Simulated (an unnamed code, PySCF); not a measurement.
CBrF₃, charge +1, doublet, at the geometry of the source list (a state made from the parent by changing its charge; the spin is typed, not shown lowest). Base run: PySCF with WB97M-V/cc-pVDZ.

PySCF was given this input:
```python
from pyscf import gto, scf, dft

mol = gto.Mole()
mol.atom = '''
    F    -0.586600   -0.604900   -1.070200
    C    -0.112600    0.004600   -0.000800
    F    -0.600500   -0.584900    1.073500
    F    -0.516800    1.260100   -0.015100
    Br    1.816600   -0.075000    0.012500
'''
mol.basis = 'cc-pvdz'
mol.charge = 1
mol.spin = 1
mol.verbose = 4
mol.build()

mf = dft.UKS(mol)
mf.xc = 'wb97m_v'
mf.kernel()
```

The same geometry, method and basis name were run in the unnamed code and PySCF, at each program's defaults and at the settings that a row names. The base is PySCF at its defaults. Differences at the defaults can come from grids, fitting, cores and function types together.

| code and settings | ΔE vs base (µEh) | basis functions | E (Eh) | SCF cycles | outcome |
|---|---|---|---|---|---|
| PySCF, defaults (exact integrals, its default grid, spherical functions) | 0.0 | 83 | -2911.12155 | 12 | converged |
| unnamed code, defaults (factorised integrals, its default grid, spherical functions) | -3.0 | 83 | -2911.12155 | - | converged |
| PySCF, density fitting with def2-universal-jkfit | -53.5 | 83 | -2911.12160 | 12 | converged |
| PySCF, fine grid | -4.9 | 83 | -2911.12155 | 12 | converged |
| unnamed code, high accuracy | - | - | - | - | cut at the time limit |

Open shells are given as the SCF converged; they aren't shown to be the lowest states, and a large step between rows can be another state.
